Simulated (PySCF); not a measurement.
The dipole of `OCP1(=S)CCCCCC1` from its density and from atomic charges.

Coordinates (PBE0-D3(BJ)/def2-SVP, Å) and charges (e) from the PBE0/pcSseg-1 density (PySCF):

```csv
atom,x,y,z,Mulliken,IAO,Hirshfeld,ESP-fitted
O1,3.478,0.975,-0.964,-0.4317,-0.5354,-0.2225,-0.4963
C2,2.844,0.059,-0.136,-0.0414,-0.2438,-0.0394,-0.0786
P3,1.060,-0.040,-0.606,+0.3012,+1.0479,+0.3486,+0.1171
S4,0.950,-0.333,-2.548,-0.3845,-0.6495,-0.3201,-0.3670
C5,0.351,-1.387,0.407,-0.4033,-0.4803,-0.1042,-0.4724
C6,-1.063,-1.789,-0.004,-0.2081,-0.2509,-0.0666,+0.1951
C7,-2.177,-0.850,0.446,-0.2262,-0.2474,-0.0656,-0.1917
C8,-2.091,0.601,-0.030,-0.2443,-0.2635,-0.0672,+0.1599
C9,-1.019,1.450,0.669,-0.2289,-0.2491,-0.0629,-0.1769
C10,0.318,1.552,-0.058,-0.3539,-0.4769,-0.1069,+0.0352
H11,3.161,0.785,-1.866,+0.2394,+0.3464,+0.1278,+0.3466
H12,2.941,0.389,0.912,+0.1383,+0.1499,+0.0480,+0.1562
H13,3.253,-0.970,-0.211,+0.1402,+0.1319,+0.0387,+0.1124
H14,1.040,-2.233,0.250,+0.1702,+0.1608,+0.0512,+0.1784
H15,0.414,-1.104,1.472,+0.1483,+0.1427,+0.0444,+0.1686
H16,-1.266,-2.792,0.404,+0.1299,+0.1406,+0.0438,+0.0087
H17,-1.078,-1.892,-1.102,+0.1519,+0.1484,+0.0295,+0.0054
H18,-3.132,-1.277,0.097,+0.1288,+0.1391,+0.0434,+0.0446
H19,-2.235,-0.855,1.550,+0.1121,+0.1189,+0.0314,+0.0408
H20,-3.073,1.067,0.145,+0.1281,+0.1394,+0.0422,-0.0013
H21,-1.932,0.627,-1.123,+0.1399,+0.1385,+0.0338,-0.0069
H22,-0.864,1.070,1.694,+0.1178,+0.1231,+0.0330,+0.0636
H23,-1.391,2.480,0.796,+0.1370,+0.1446,+0.0449,+0.0479
H24,0.210,2.125,-0.991,+0.1786,+0.1697,+0.0458,+0.0431
H25,1.066,2.079,0.555,+0.1607,+0.1549,+0.0492,+0.0675
```

Problem. Form Σ q r in debye for every column and set it beside the full dipole.

Solution. The full density gives (-1.78, -0.38, 4.36) D, 4.73 D in size; dipole vectors point from the negative to the positive end.

```json
{"scheme": "Mulliken", "μx": "-1.60", "μy": "-0.75", "μz": "4.29", "size (D)": "4.64", "share of the full size (%)": "98", "angle to the full dipole (°)": "5"}
{"scheme": "IAO", "μx": "-2.03", "μy": "-0.74", "μz": "5.01", "size (D)": "5.45", "share of the full size (%)": "115", "angle to the full dipole (°)": "3"}
{"scheme": "Hirshfeld", "μx": "-1.19", "μy": "-0.17", "μz": "3.24", "size (D)": "3.45", "share of the full size (%)": "73", "angle to the full dipole (°)": "3"}
{"scheme": "ESP-fitted", "μx": "-1.77", "μy": "-0.39", "μz": "4.46", "size (D)": "4.81", "share of the full size (%)": "102", "angle to the full dipole (°)": "1"}
```

Problem. Which set comes closest?

Solution. Length of the difference vector: ESP-fitted 0.09 D, Mulliken 0.42 D, IAO 0.78 D, Hirshfeld 1.29 D. Closest: ESP-fitted. The schemes that divide the density aren't constrained to reproduce the dipole.

Problem. What is left for the Hirshfeld atoms' own dipoles?

Solution. The shares of the density sum to the whole, so what Σ q r misses lies in dipoles about the nuclei. The atomic dipoles sum to (-1.78, -0.38, 4.36) − (-1.19, -0.17, 3.24) = (-0.59, -0.21, 1.12) D, 1.29 D in size.

Problem. With the origin at the mean of the coordinates, (-0.009, -0.011, -0.010) Å, which are the largest single terms, by size, of the ESP-fitted dipole along the direction of the full one?

Solution. O1 +5.42, H11 -4.95, S4 +4.72, C7 -1.20, H15 +1.05 D; all 25 atoms together +4.81 D. The single terms depend on the origin, their sum doesn't.

Problem. Give the size of the full dipole in other units.

Solution. 4.73 D = 1.860 au = 0.984 e·Å = 15.77 × 10⁻³⁰ C·m.

Geometry: PBE0-D3(BJ)/def2-SVP, one conformer, isolated molecule.

The PBE0/pcSseg-1 NMR shielding run behind this (25 atoms in its input) took 70 s of wall time on one thread of Arm Neoverse V1, with a peak memory of 1.2 GiB. The host was shared with other jobs.
